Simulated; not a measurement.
Molecular dynamics of BFH₄SSi₂

input.yaml

```yaml
crystal:
  periodic: [false, false, false]
  atoms:
    - { symbol: F, position_ang: [0.95725, 2.036552, -1.314253] }
    - { symbol: Si, position_ang: [0.892146, 0.861795, -0.099285] }
    - { symbol: Si, position_ang: [0.510068, -1.336771, -0.384339] }
    - { symbol: B, position_ang: [-0.722406, -0.070233, 0.48891] }
    - { symbol: S, position_ang: [-2.442674, 0.136416, 0.628139] }
    - { symbol: H, position_ang: [1.951305, 1.112152, 0.902742] }
    - { symbol: H, position_ang: [1.455779, -2.018464, 0.59138] }
    - { symbol: H, position_ang: [0.130315, -2.308717, -1.324201] }
    - { symbol: H, position_ang: [-2.539821, 1.561837, 0.493339] }
basis:
  gaussian: { orbitals: STO-3G }
hamiltonian:
  xc: pbe
md:
  timestep: 0.5
  n_steps: 400
  ensemble: nvt_nose_hoover
  temperature: 300.0
  initial_velocities: maxwell_boltzmann
  seed: 20500
  nose_hoover: { tau: 3.0, chain_length: 1 }
```

Run as:

```bash
$ dft run input.yaml --threads 1 --pin off --max-ram 2048MiB --backend cpu --events-out ev --progress --plain --runs-dir out
```

It goes on from the last frame of an earlier run, with new velocities.

Output, in part (step lines, the closing report, with atoms numbered from 0):

```
md step     0: t =     0.00 fs  T =   300.0 K  F+E_penalty+E_count = -29679.81556754 eV  E_kin = 0.271446 eV  conserved = -29679.54412154 eV  (24 SCF iters)
md step     1: t =     0.50 fs  T =   288.9 K  F+E_penalty+E_count = -29679.80517955 eV  E_kin = 0.261366 eV  conserved = -29679.54388131 eV  (25 SCF iters)
md step     2: t =     1.00 fs  T =   288.8 K  F+E_penalty+E_count = -29679.80448385 eV  E_kin = 0.261293 eV  conserved = -29679.54379890 eV  (25 SCF iters)
md step     3: t =     1.50 fs  T =   301.1 K  F+E_penalty+E_count = -29679.81474695 eV  E_kin = 0.272435 eV  conserved = -29679.54395231 eV  (25 SCF iters)
md step     4: t =     2.00 fs  T =   322.5 K  F+E_penalty+E_count = -29679.83357005 eV  E_kin = 0.291849 eV  conserved = -29679.54432993 eV  (25 SCF iters)
md step     5: t =     2.50 fs  T =   345.5 K  F+E_penalty+E_count = -29679.85507552 eV  E_kin = 0.312617 eV  conserved = -29679.54481721 eV  (25 SCF iters)
md step     6: t =     3.00 fs  T =   360.2 K  F+E_penalty+E_count = -29679.87171957 eV  E_kin = 0.325940 eV  conserved = -29679.54523533 eV  (25 SCF iters)
md step     7: t =     3.50 fs  T =   358.9 K  F+E_penalty+E_count = -29679.87716818 eV  E_kin = 0.324734 eV  conserved = -29679.54542676 eV  (25 SCF iters)
[... lines left out ...]
md step   397: t =   198.50 fs  T =   220.9 K  F+E_penalty+E_count = -29679.67769479 eV  E_kin = 0.199853 eV  conserved = -29679.54211552 eV  (26 SCF iters)
md step   398: t =   199.00 fs  T =   240.1 K  F+E_penalty+E_count = -29679.69124457 eV  E_kin = 0.217259 eV  conserved = -29679.54205987 eV  (25 SCF iters)
md step   399: t =   199.50 fs  T =   287.5 K  F+E_penalty+E_count = -29679.72766052 eV  E_kin = 0.260172 eV  conserved = -29679.54241315 eV  (26 SCF iters)
md step   400: t =   200.00 fs  T =   356.2 K  F+E_penalty+E_count = -29679.78164185 eV  E_kin = 0.322289 eV  conserved = -29679.54310569 eV  (25 SCF iters)
Total energy: -29679.78166267 eV, -1090.7118584245 hartree
Atom 0 at     0.933662     2.029529    -1.238625 Å, force     0.036406     2.002136    -1.950049 eV/Å
Atom 1 at     0.919809     0.855199    -0.163502 Å, force    -0.263354    -1.435750     1.639349 eV/Å
Atom 2 at     0.473457    -1.324581    -0.342985 Å, force    -2.112959     0.119216    -1.524392 eV/Å
Atom 3 at    -0.693772     0.026992     0.504582 Å, force     0.355933    -0.516914    -0.377726 eV/Å
Atom 4 at    -2.420034     0.106773     0.603347 Å, force    -0.085975    -0.181405    -0.108545 eV/Å
Atom 5 at     2.056728     1.054901     0.735087 Å, force     0.107953    -0.121890     0.145821 eV/Å
Atom 6 at     1.323797    -1.981239     0.524788 Å, force     1.420033    -1.118033     1.260697 eV/Å
Atom 7 at    -0.085990    -2.313547    -1.355828 Å, force     0.541358     0.911643     0.742298 eV/Å
Atom 8 at    -2.630210     1.463349     0.591288 Å, force     0.000605     0.340997     0.172548 eV/Å
Dipole moment:    -0.095730     0.201442    -0.006376 e Å
```

The steps, from the saved trajectory:

| time (fs) | T (K) | potential energy less start (eV) | conserved less start (meV/atom) |
| --- | --- | --- | --- |
| 0.0 | 300 | 0.000 | 0.00 |
| 6.5 | 199 | 0.043 | 0.01 |
| 13.0 | 354 | 0.026 | 0.03 |
| 19.5 | 157 | 0.031 | -0.03 |
| 26.0 | 402 | 0.048 | 0.06 |
| 32.5 | 170 | 0.001 | -0.06 |
| 39.0 | 361 | -0.021 | -0.03 |
| 45.5 | 183 | 0.082 | -0.04 |
| 52.0 | 400 | 0.186 | 0.06 |
| 58.5 | 174 | 0.175 | 0.02 |
| 65.0 | 304 | 0.023 | -0.02 |
| 71.5 | 157 | 0.032 | -0.02 |
| 78.0 | 311 | -0.011 | 0.01 |
| 84.5 | 110 | 0.023 | -0.02 |
| 91.0 | 308 | 0.156 | 0.14 |
| 97.5 | 170 | 0.086 | 0.04 |
| 104.0 | 217 | 0.010 | 0.00 |
| 110.5 | 250 | 0.062 | 0.06 |
| 117.0 | 195 | 0.030 | 0.00 |
| 123.5 | 264 | 0.063 | 0.04 |
| 130.0 | 211 | 0.145 | 0.08 |
| 136.5 | 329 | 0.059 | 0.07 |
| 143.0 | 179 | -0.038 | -0.01 |
| 149.5 | 354 | -0.029 | 0.02 |
| 156.0 | 210 | 0.045 | 0.04 |
| 162.5 | 376 | -0.002 | 0.01 |
| 169.0 | 239 | 0.038 | 0.02 |
| 175.5 | 492 | -0.019 | -0.04 |
| 182.0 | 267 | -0.045 | -0.03 |
| 188.5 | 461 | -0.079 | -0.10 |
| 195.0 | 354 | 0.026 | -0.01 |

The run went to its last step. The conserved energy stayed within 0.23 meV per atom of its start (net change 0.11 meV per atom), so the integration is sound. A run of 0.2 ps of so small a system gives no equilibrium averages. Limits of this set-up: minimal basis.

The same pairs are bonded in the first frame and the last. Pairs count as bonded within 1.25 times the sum of covalent radii (0.12 Å more for H–H).

Last frame:

```xyz
9
Properties=species:S:1:pos:R:3
F 0.934 2.030 -1.239
Si 0.920 0.855 -0.164
Si 0.473 -1.325 -0.343
B -0.694 0.027 0.505
S -2.420 0.107 0.603
H 2.057 1.055 0.735
H 1.324 -1.981 0.525
H -0.086 -2.313 -1.356
H -2.630 1.463 0.591
```

Run time: 12 min on 1 thread of Arm Neoverse V2, with other jobs on the host, peak memory 0.093 GiB.
